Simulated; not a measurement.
One change: `C=COBC` becomes `C=COC=O`.

PBE0-D4/def2-TZVP geometries, multiplicity 1. Each molecule was computed in one conformer, which needn't be the lowest.

| property | `C=COBC` |
| --- | --- |
| LUMO energy (PBE0/def2-TZVPP) / eV | -0.17 |
| HOMO–LUMO gap (ωB97M-V/def2-TZVPP) / eV | 11.42 |
| LUMO energy (B3LYP/def2-TZVPP) / eV | -0.41 |
| LUMO energy (ωB97M-V/def2-TZVPP) / eV | 1.76 |
| HOMO–LUMO gap (PBE/def2-TZVPP) / eV | 5.02 |
| HOMO–LUMO gap (B3LYP/def2-TZVPP) / eV | 6.75 |

Q: Give the same properties after the change, and the shifts. (Estimate.)

A: Computed: 
```
                               property  `C=COC=O`  shift
     LUMO energy (PBE0/def2-TZVPP) / eV      -0.69  -0.52
HOMO–LUMO gap (ωB97M-V/def2-TZVPP) / eV      11.44   0.02
    LUMO energy (B3LYP/def2-TZVPP) / eV      -0.97  -0.56
  LUMO energy (ωB97M-V/def2-TZVPP) / eV       1.56  -0.20
    HOMO–LUMO gap (PBE/def2-TZVPP) / eV       4.70  -0.32
  HOMO–LUMO gap (B3LYP/def2-TZVPP) / eV       6.46  -0.29
```

With PBE0 the HOMO falls by 0.26 eV and the LUMO falls by 0.52 eV, so the gap narrows by about 0.26 eV. PBE moves the HOMO by -0.29 eV and ωB97M-V by -0.22 eV.

B3LYP here is the variant with VWN-RPA as its local correlation; programs differ in this.

Positive LUMOs are unbound, so they and the gaps depend on the basis.

Wall-clock times of runs on species here (9 to 12 atoms): PBE0-D4/def2-TZVPP single point (2 runs), 2.3 to 3 s each on 2 to 4 threads; PBE0-D4/def2-TZVP vibrational analysis, 2.3 min on 2 threads. The processor was Arm Neoverse V1. The hosts were shared, so the times are rough. The program was a development build.
